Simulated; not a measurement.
Consider the ligand exchange at a B–O bond: `BOC(F)Cl` + `[OH][GaH2]` → `B[O][GaH2]` + `OC(F)Cl`.

Computed with an electronic-structure code on PBE0-D4/def2-TZVP structures; ΔE is electronic, products minus reactants. CCSD(T)/CBS adds triple-zeta CCSD(T) − MP2 to the extrapolated MP2 energy (def2 sets, frozen cores). DFT in def2-TZVPP. B3LYP here is the variant with VWN-RPA as its local correlation; programs differ in this. For Ga outer-core shells are correlated without core-valence functions, which leaves a few kJ/mol of doubt a bond. Scalar relativity is left out up to krypton. Each species was taken in one conformer, which may not be the lowest.

`BOC(F)Cl`:

Z-matrix (Å, degrees):
```
C
O 1 1.371
Cl 1 1.773 2 109.9
F 1 1.342 2 108.2 3 118.7
H 1 1.092 2 112.5 3 -120.2
B 2 1.356 1 121.3 3 114.7
H 6 1.199 2 119.5 1 0.2
H 6 1.191 2 116.4 1 180.0
```

`[OH][GaH2]`:

```xyz
5

O    -1.192   -0.021    0.453
Ga    0.533    0.135    0.011
H    -1.715   -0.518   -0.180
H     1.000   -0.536   -1.324
H     1.375    0.941    1.040
```

`B[O][GaH2]`:

Cartesian coordinates in Å:
```
B -0.861 0.849 0.870
O -0.017 -0.097 0.465
Ga 0.890 -0.888 -0.857
H -1.333 1.635 0.083
H -1.149 0.908 2.039
H 0.146 -2.080 -1.523
H 2.325 -0.328 -1.076
```

`OC(F)Cl`:

Cartesian coordinates in Å:
```
O 0.736 -0.836 0.165
C -0.314 0.007 0.131
F -0.991 -0.089 -1.041
Cl 0.180 1.723 0.304
H 1.374 -0.579 -0.512
H -0.986 -0.227 0.954
```

Question: Is it downhill or uphill in electronic energy at CCSD(T)/CBS, and by how much? (Best estimate.)

Answer: the program gave: Downhill: ΔE = -1.8 kcal/mol.

Question: What do these levels give: r2SCAN-D4, B97M-V, r2SCAN0-D4, CAM-B3LYP-D4, PBE-QIDH, PBE0, B3LYP, BHLYP, HF/def2-SVP, CCSD(T)/def2-SVP, HF/def2-QZVPP, SCS-MP2/def2-QZVPP? (An estimate is asked.)

Answer: the program gave: r2SCAN-D4 -3.2, B97M-V -3.1, r2SCAN0-D4 -3.5, CAM-B3LYP-D4 -3.1, PBE-QIDH -3.0, PBE0 -3.3, B3LYP -3.5, BHLYP -3.8, HF/def2-SVP -7.3, CCSD(T)/def2-SVP -4.3, HF/def2-QZVPP -4.6, SCS-MP2/def2-QZVPP -2.1 kcal/mol.

Question: What do rigid-rotor, harmonic-oscillator terms from PBE0-D4/def2-TZVP frequencies (298.15 K, 1 bar) make of the CCSD(T)/CBS value? (Best estimate.)

Answer: The calculation gave: ΔZPE = -0.4 kcal/mol, ΔH = -1.7 kcal/mol, ΔS = 20 J/(mol·K), ΔG = -3.1 kcal/mol.

Largest T1 diagnostic among the species: 0.016.

Leaving LDA and LC-ωPBE aside and taking each functional with its dispersion term where it has one, the values, not all of them listed here, spread over 1.0 kcal/mol, from BHLYP-D4 to ωB97X-V. At CCSD(T), def2-SVP lies −2.6 kcal/mol from the extrapolated value and def2-TZVPP −0.5 kcal/mol. In def2-TZVPP, CCSD(T) changes the Hartree–Fock value by +2.5 kcal/mol (the triples alone add +0.3 kcal/mol) and MP2 changes it by +2.6 kcal/mol.

Wall-clock times of runs on species here (5 to 8 atoms): LC-wPBE/def2-TZVPP single point (4 runs), 1.6 to 3.5 s each on 2 threads; CCSD(T)/def2-SVP single point (4 runs), 1.2 to 6 s each on 2 threads; CCSD(T)/def2-QZVPP single point, 4.3 s on one NVIDIA H100 GPU, with 2 threads; r2SCAN-D4/def2-TZVPP single point (4 runs), 2.9 to 7 s each on 2 threads; MP2/def2-QZVPP single point (3 runs), 8.5 to 28 s each on 2 threads; PBE0-D4/def2-TZVP vibrational analysis (4 runs), 47 s to 2.7 min each on 2 threads. They ran on various Arm Neoverse processors (where recorded). Some hosts and some GPUs were shared with other jobs. The program was a development build.
